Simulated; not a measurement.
Consider the redistribution: `[CH3][In]([CH3])[NH2]` + `C[O][Y]([O]C)[O]C` → `C[O][In]([CH3])[NH2]` + `C[O][Y]([CH3])[O]C`.

Isolated molecules relaxed with PBE0-D4/def2-TZVP; ΔE leaves out vibrations. CCSD(T)/CBS is the MP2 limit (def2-TZVPP, def2-QZVPP) plus CCSD(T) − MP2 in def2-TZVPP, frozen cores. Functionals use def2-TZVPP. def2 core potentials past Kr. For In, Y outer-core shells are correlated without core-valence functions, which leaves a few kJ/mol of doubt a bond. One conformer a species, not always the lowest.

`[CH3][In]([CH3])[NH2]`:

Z-matrix (Å, degrees):
```
C
In 1 2.149
H 1 1.091 2 110.4
H 1 1.092 2 110.4 3 -119.3
H 1 1.090 2 110.4 3 120.4
C 2 2.149 1 131.2 3 58.4
N 2 2.021 1 114.4 3 -121.6
H 6 1.091 2 110.8 1 -48.1
H 6 1.092 2 110.1 1 71.3
H 6 1.090 2 110.3 1 -168.9
H 7 1.006 2 124.6 1 -179.0
H 7 1.007 2 124.5 1 -1.7
```

`C[O][Y]([O]C)[O]C`:

```xyz
16

C    -0.227    2.855    1.858
O    -0.128    1.694    1.110
Y     0.013   -0.002    0.003
O     0.560   -1.748    0.883
C     0.924   -2.946    1.473
O    -0.408    0.046   -1.982
C    -0.701    0.093   -3.334
H     0.702    3.058    2.408
H    -0.434    3.728    1.224
H    -1.035    2.786    2.599
H     0.376   -3.115    2.410
H     1.995   -2.964    1.715
H     0.722   -3.800    0.813
H    -1.028    1.095   -3.642
H     0.174   -0.170   -3.943
H    -1.503   -0.611   -3.594
```

`C[O][In]([CH3])[NH2]`:

Cartesian coordinates in Å:
```
C -0.393 2.176 0.877
O 0.188 0.936 1.153
In 0.141 -0.570 -0.159
C 1.023 -2.409 0.440
N -0.933 -0.024 -1.776
H -1.467 2.106 0.643
H 0.090 2.698 0.037
H -0.296 2.824 1.756
H 1.396 -2.306 1.458
H 1.849 -2.665 -0.224
H 0.283 -3.208 0.402
H -0.831 -0.522 -2.647
H -1.051 0.962 -1.958
```

`C[O][Y]([CH3])[O]C`:

```xyz
15

C    -1.146    0.924   -2.820
O    -0.894    0.284   -1.617
Y    -0.348   -0.518    0.153
C    -1.901   -0.183    1.924
O     1.577   -0.701    0.734
C     2.929   -0.702    1.034
H    -0.288    1.528   -3.143
H    -2.014    1.591   -2.744
H    -1.356    0.199   -3.618
H    -1.726   -0.830    2.794
H    -1.841    0.847    2.305
H    -2.949   -0.327    1.627
H     3.538   -0.427    0.162
H     3.159    0.009    1.838
H     3.260   -1.694    1.370
```

```csv
level,ΔE (eV)
r2SCAN-D4,1.53
MP2/def2-QZVPP,1.60
```

What does CCSD(T)/CBS give? (Best estimate.)

Computed: +1.52 eV. The listed levels differ from it by 0.01, 0.08 eV.

Largest T1 diagnostic among the species: 0.015.

From PBE to PBE0 (25 % exact exchange), in def2-TZVPP and without D4, ΔE moves by +0.05 eV.

CCSD(T)/CBS has its own doubt, a few kJ/mol and more with outer-core shells, so smaller differences from it don't rank the levels.

Wall times of runs on species here (12 to 16 atoms): PBE0-D4/def2-TZVPP single point (4 runs), 1.8 to 7 s each on 2 to 4 threads, plus one NVIDIA H100 GPU for 3 of the runs; MP2/def2-QZVPP single point (4 runs), 3.5 to 21 s each on 2 to 4 threads, plus one NVIDIA H100 GPU for 3 of the runs; CCSD(T)/def2-TZVPP single point (4 runs), 8 s to 3.7 min each on 2 to 4 threads, plus one NVIDIA H100 GPU for 3 of the runs; PBE0-D4/def2-TZVP vibrational analysis (3 runs), 2.6 to 3.1 min each on 2 to 4 threads, plus one NVIDIA H100 GPU for 2 of the runs. They ran on AMD EPYC 7R13 or Arm Neoverse V2. The hosts and some GPUs were shared, so the times are rough. The program was a development build.
